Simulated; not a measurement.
Results of a calculation; reference values are marked as such.
Bh4+, configuration [Rn] 5f14 6d3 (the NIST ground configuration). Code: a radial shooting solver on a logarithmic mesh with Libxc functionals. Model: Dirac Kohn-Sham, PBEsol, spin-unpolarised, spherical densities, point nucleus; open shells are shared between the two j in proportion to 2j + 1.

Normalised radial functions P(r) = r R(r) (large component), r in bohr:

```
   r/bohr * 6p1/2, o 6d3/2 (the largest magnitude, 1.09, reaches the edge; | marks zero, & curves that meet)
0.0006383                             o*
0.0008582                             o*
 0.001163                             o*
 0.001564                             o*
 0.002119                             o*
 0.002849                             o *
 0.003862                             o *
 0.005192                             o  *
 0.007037                             o   *
 0.009461                             o    *
  0.01282                             o    *
  0.01724                             |o    *
  0.02336                             |o   *
  0.03141                             | o*
  0.04257                            *|   o
  0.05723                       *     |    o
  0.07757                     *       |    o
   0.1043                         *   | o
   0.1413                           o |     *
     0.19                      o      |          *
   0.2575                        o    |  *
    0.349                 *           |  o
   0.4692               *             |         o
    0.636                             |    * o
    0.855                        o    |                       *
    1.159            o                |                          *
    1.558        o                    |                *
    2.111            o                |     *
    2.839                    o        |*
    3.847                          o  *
    5.173                            o*
```

6p1/2: eigenvalue -107.29 eV, 4 radial nodes at r = 0.0394, 0.119, 0.274, 0.596 bohr, <r> = 1.14 bohr, 90 % of the charge inside 1.62 bohr. 6d3/2: eigenvalue -43.619 eV, 3 radial nodes at r = 0.123, 0.318, 0.764 bohr, <r> = 1.77 bohr, 90 % of the charge inside 2.59 bohr.

The calculation behind this took 0.3 s of wall time on one thread (processor not recorded).
